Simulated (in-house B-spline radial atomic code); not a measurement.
Inner levels of tennessine as electrons are removed. A shift is the extra binding of the orbital against the neutral atom ([Rn] 5f14 6d10 7s2 7p5). The density at the nucleus is averaged over the nuclear charge. Computed with a B-spline radial code for spherical atoms: Dirac-Hartree-Fock, average of the configuration, finite nuclei.

For ions that NIST doesn't list, the configuration is carried over from the isoelectronic series.

| ion | configuration | shift of 2p1/2 (eV) | shift of 3d3/2 (eV) | shift of 1s1/2 (eV) | radius of 2p1/2 (bohr) | radius of 3d3/2 (bohr) | radius of 1s1/2 (bohr) | Σ<r²> (bohr²) | change of density at nucleus (bohr⁻³) |
| --- | --- | --- | --- | --- | --- | --- | --- | --- | --- |
| Ts87+ | [Ar] 3d10 4s2 | 6810.83 | 6381.49 | 6942.73 | 0.027994 | 0.095447 | 0.0089847 | 0.31365 | -168750 |
| Ts88+ | [Ar] 3d10 4s1 | 6990.13 | 6532.82 | 7138.4 | 0.027986 | 0.095317 | 0.0089844 | 0.27018 | -492756 |
| Ts89+ | [Ar] 3d10 | 7170.5 | 6684.88 | 7335.35 | 0.027978 | 0.095186 | 0.0089841 | 0.22718 | -821201 |
| Ts90+ | [Ar] 3d9 | 7469.11 | 6923.38 | 7638.74 | 0.027968 | 0.094754 | 0.0089842 | 0.21415 | -803163 |
| Ts91+ | [Ar] 3d8 | 7770.16 | 7163.57 | 7944.74 | 0.027958 | 0.094326 | 0.0089842 | 0.20136 | -784891 |
| Ts92+ | [Ar] 3d7 | 8073.67 | 7405.46 | 8253.37 | 0.027948 | 0.093901 | 0.0089842 | 0.1888 | -766384 |
| Ts93+ | [Ar] 3d6 | 8379.62 | 7649.05 | 8564.62 | 0.027937 | 0.09348 | 0.0089843 | 0.17648 | -747638 |
| Ts94+ | [Ar] 3d5 | 8688.02 | 7894.33 | 8878.51 | 0.027926 | 0.093063 | 0.0089843 | 0.16438 | -728659 |
| Ts95+ | [Ar] 3d4 | 8998.87 | 8141.31 | 9195.03 | 0.027915 | 0.092648 | 0.0089844 | 0.1525 | -709440 |
| Ts96+ | [Ar] 3d3 | 9312.17 | 8390 | 9514.18 | 0.027904 | 0.092238 | 0.0089844 | 0.14083 | -689984 |

Timing: 11 timed runs behind this took 0.23 to 3.8 s of wall time each (median 0.49 s), on one thread (processor not recorded).
